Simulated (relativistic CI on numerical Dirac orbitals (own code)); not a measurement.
# Pu4+: 5f valence photoemission

Computed with this model: Dirac-Coulomb-Breit CI, separate exchange-only KLI orbitals for each configuration, model QED, valence Slater integrals scaled by 0.7, multiplet model of photoemission in the sudden approximation; configurations [Rn] 5f4 → [Rn] 5f3; 300 K; Lorentzian 0.2 eV and Gaussian 0.3 eV FWHM. Energies are those of the free ion, without screening or charge transfer. The energies are binding energies and can lie tens of eV above those of solids. S is read from ⟨S²⟩ = S(S + 1).

free ion: ground-state S = 1.81, centroid 49.59 eV. Peaks (eV, height): 48.9 (100), 50.1 (20), 50.7 (34).

Strongest unbroadened transitions for free ion:

```tsv
Energy (eV)	Relative strength
48.87	100.0
49.74	10.4
50.13	15.3
50.45	0.5
50.56	0.5
50.69	27.3
50.94	0.9
50.98	12.6
51.02	0.0
51.39	4.9
51.62	0.0
51.91	0.1
52.03	0.4
52.09	0.4
52.12	0.1
52.38	0.0
52.45	0.0
53.25	0.0
```
